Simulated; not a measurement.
All-electron atom: Xe+ in [Kr] 4d10 5s1.75 5p5 4f0.25 (fractional occupations, a model configuration).

All-electron calculation, scalar-relativistic Kohn-Sham, PBEsol, spin-polarised, spherical densities, point nucleus; open shells are filled with parallel spins first (spin-orbit coupling, left out, can overturn this in heavy ions). Program: a radial shooting solver on a logarithmic mesh with Libxc functionals.

Energy parts (hartree):
part                        energy
total                  -7443.54152
kinetic                 7827.36801
electron-nucleus      -17996.21993
Hartree                 2908.41904
exchange-correlation    -183.10864

Orbitals (lengths in bohr, moments of r in powers of bohr; <r^-3> diverges for s and p1/2; r(max) is where P^2 peaks; r(90%) holds 90 % of the orbital's charge):
orbital,occ.,eigenvalue (hartree),<r^2>,<r^-3>,r(90%),r(max)
1s up,1,-1263.048,0.0009643,-,0.0480,0.01716
1s down,1,-1263.046,0.0009643,-,0.0480,0.01716
2s up,1,-196.9679,0.01550,-,0.177,0.09700
2s down,1,-196.9668,0.01550,-,0.177,0.09700
2p up,3,-176.8102,0.01229,6166,0.163,0.07781
2p down,3,-176.8085,0.01229,6166,0.163,0.07781
3s up,1,-40.64548,0.1074,-,0.450,0.2791
3s down,1,-40.64356,0.1074,-,0.450,0.2791
3p up,3,-34.13628,0.1075,1190,0.457,0.2730
3p down,3,-34.13418,0.1075,1190,0.457,0.2730
3d up,5,-24.47802,0.09334,163.9,0.441,0.2259
3d down,5,-24.47603,0.09333,163.9,0.441,0.2259
4s up,1,-7.70479,0.5802,-,1.03,0.6609
4s down,1,-7.70063,0.5800,-,1.03,0.6610
4p up,3,-5.64253,0.6665,238.6,1.12,0.6933
4p down,3,-5.63805,0.6658,238.7,1.12,0.6934
4d up,5,-2.63752,0.8975,25.34,1.33,0.7483
4d down,5,-2.63060,0.8931,25.41,1.33,0.7482
5s up,1,-1.15873,3.689,-,2.62,1.609
5s down,0.75,-1.12521,3.696,-,2.62,1.604
5p up,3,-0.70706,5.231,28.00,3.15,1.858
5p down,2,-0.67412,5.311,27.76,3.18,1.859
6s up,0,-0.23305,25.95,-,7.00,4.220
5d up,0,-0.20396,15.46,1.258,5.63,2.809
5d down,0,-0.18512,16.80,1.107,5.93,2.903
4f up,0.25,-0.06557,140.3,0.006559,16.1,10.73

The highest occupied level is 4f up at -1.784 eV. The configuration is held as typed, so some empty levels lie below it. Spin moment in Bohr magnetons: 1.5.

The calculation behind this took 0.48 s (wall time) on one thread (processor not recorded).
